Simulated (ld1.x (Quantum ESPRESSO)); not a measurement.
## Transferability test, RRKJ potential for europium (Eu)

ld1.x (Quantum ESPRESSO) 7.5 input, shortened:

```
&input
   title='Eu', zed=63., rel=1, dft='PBE', iswitch=3,
   config='[Xe] 4f7 5d0 6s2 6p0'
 /
 &inputp
   pseudotype=2, tm=.false., rho0=0.001, lloc=0,
   nlcc=.true.
 /
3
5P  2  1   6.00   0.00  2.40  2.40  0.0
5D  3  2   0.00   0.00  3.15  3.15  0.0
5S  1  0   2.00   0.00  1.80  1.80  0.0
 &test
   configts(1)='5s2 5p6 5d0 6s2 6p0'
 /
```

Occupied shells without a wave of their own: 6s. They enter only through the test configuration that unscreens the potential, and ld1.x also counts them in the model core charge.

Energies are relative to the spin-unpolarised reference configuration 5s2 5p6 5d0 6s2 6p0; without spin polarisation the order of configurations can differ from experiment.

ld1.x takes every shell without a wave as core, so the model core holds the 6s electrons as well and exchange and correlation see them twice. This cancels in the reference configuration, but the file is broken for other ones, and its errors say nothing about a proper core correction.

```
valence configuration  charge  ΔE all-electron (eV)  error AE − PS (meV)
  5s2 5p6 5d0 6s1 6p0      +1                 6.019                 -418
  5s2 5p6 5d0 6s0 6p0      +2                17.254                -1366
5s2 5p6 5d0 6s1.5 6p0    +0.5                 2.396                 -149
  5s2 5p6 5d0 6s0 6p2       0                 5.130                 -550
  5s2 5p6 5d1 6s1 6p0       0                 2.161                 -193
  5s2 5p5 5d0 6s2 6p0      +1                28.796                 -405
  5s1 5p6 5d0 6s2 6p0      +1                50.216                 -579
```

Levels in the configuration 5s2 5p6 5d0 6s1.5 6p0:

| level | all-electron (eV) | pseudo (eV) |
| --- | --- | --- |
| 5s | -47.639 | -47.866 |
| 5p | -26.744 | -26.949 |
| 6s | -5.995 | -6.403 |

Cost: the calculation behind this took 2.2 s on one thread (processor not recorded).
